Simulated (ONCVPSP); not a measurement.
## plutonium (Pu): ONCV pseudisation with Wu-Cohen, scalar-relativistic reference atom.

The input file (ONCVPSP 4.0.1):

```
# ATOM AND REFERENCE CONFIGURATION
# atsym  z   nc   nv     iexc    psfile
  Pu 94.00   13    4  -118130      upf
#
#   n    l    f
    1    0    2.00
    2    0    2.00
    2    1    6.00
    3    0    2.00
    3    1    6.00
    3    2   10.00
    4    0    2.00
    4    1    6.00
    4    2   10.00
    4    3   14.00
    5    0    2.00
    5    1    6.00
    5    2   10.00
    5    3    6.00
    6    0    2.00
    6    1    6.00
    7    0    2.00
#
# PSEUDOPOTENTIAL AND OPTIMIZATION
# lmax
    3
#
#   l,   rc,      ep,       ncon, nbas, qcut
    0    2.10    0.00    4    9    7.60
    1    2.80    0.00    3    8    4.00
    2    2.30    0.16    4    6    4.00
    3    1.80    0.00    4    8   10.90
#
# LOCAL POTENTIAL
# lloc, lpopt,  rc(5),   dvloc0
    3    5    1.80    0.00
#
# VANDERBILT-KLEINMAN-BYLANDER PROJECTORs
# l, nproj, debl
    0    2    3.20
    1    2    2.00
    2    2    3.40
    3    0    3.90
#
# MODEL CORE CHARGE
# icmod, fcfact, rcfact
    2    0.55    0.70
#
# LOG DERIVATIVE ANALYSIS
# epsh1, epsh2, depsh
   -3.00    5.00    0.02
#
# OUTPUT GRID
# rlmax, drl
    6.00    0.01
#
# TEST CONFIGURATIONS
# ncnf
    4
# nvcnf
#   n    l    f
    4
    5    3    6.00
    6    0    2.00
    6    1    6.00
    7    0    1.00
#
    4
    5    3    6.00
    6    0    2.00
    6    1    6.00
    7    0    0.00
#
    4
    5    3    5.00
    6    0    2.00
    6    1    6.00
    7    0    0.00
#
    5
    5    3    6.00
    6    0    2.00
    6    1    6.00
    7    0    0.00
    7    1    2.00
#
```

Command:

```bash
oncvpsp.x < Pu.dat > Pu.out
```

Resulting log (shortened: citation, most of the input echo, consistency checks and plot data are left out):

```
ONCVPSP  (Optimized Norm-Conservinng Vanderbilt PSeudopotential)
scalar-relativistic version 4.0.1

test_data: must have ncon+3 <= nbas <= ncon+5, l=   2
 for nproj=2
ERROR: test_data found   1 ERROR; stopping
```

The run stopped because the input breaks a rule of the program on the basis size: nbas must lie between ncon + 3 and ncon + 5.

The run took about 0.01 s on one core of a shared server CPU.
